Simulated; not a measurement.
H₅OSi₂, doublet, at a GFN2-xTB geometry. Base run: CAM-B3LYP/def2-SV(P).

The input:
Input:
```yaml
crystal:
  periodic: [false, false, false]
  atoms:
    - {symbol: Si, position_ang: [1.54379394, -0.43422342, 0.39501136]}
    - {symbol: O, position_ang: [-0.03710541, -0.09917460, 0.23599515]}
    - {symbol: Si, position_ang: [-1.43565834, 0.41521007, -0.39304454]}
    - {symbol: H, position_ang: [1.90743865, -1.40401670, -0.62842337]}
    - {symbol: H, position_ang: [2.27646043, 0.82369731, 0.36453240]}
    - {symbol: H, position_ang: [-1.24322432, 1.78997057, -0.85374532]}
    - {symbol: H, position_ang: [-1.76684789, -0.47438927, -1.50486579]}
    - {symbol: H, position_ang: [-2.39088219, 0.32432197, 0.70700531]}
basis:
  gaussian:
    orbitals: def2-SV_P_.json
hamiltonian:
  xc: cam_b3lyp
magnetization: {spin_polarized: true, initial_magnetization: 1}
```
The basis file holds def2-SV(P) in the JSON format of the Basis Set Exchange.

Each row names what was changed in the base input (with any setting that the change needs).

```tsv
change	ΔE vs base (eV)	<S^2>
base	0.00	0.751
charge = 0; multiplicity = 4	7.60	3.759
charge = 1; multiplicity = 3	10.96	2.011
charge = 1; multiplicity = 1	___	0.000
charge = -1; multiplicity = 1	0.08	0.000
charge = 1; multiplicity = 3; reference = restricted open-shell	11.04	2.000
charge = 2; multiplicity = 2	24.35	0.762
reference = restricted open-shell	0.01	0.750
charge = 0; multiplicity = 6	___	___
```

Task: Fill in the missing entries.

Result: 
- charge = 1; multiplicity = 1, ΔE vs base (eV): 8.11
- charge = 0; multiplicity = 6, ΔE vs base (eV): 16.21
- charge = 0; multiplicity = 6, <S^2>: 8.768

All states are at the same geometry, so the differences are vertical. Another spin state of an ion may lie lower. Anions depend strongly on diffuse functions, and one that lies above the neutral species isn't bound at this level. A row whose <S^2> is well above S(S+1) is a mixture of spin states.
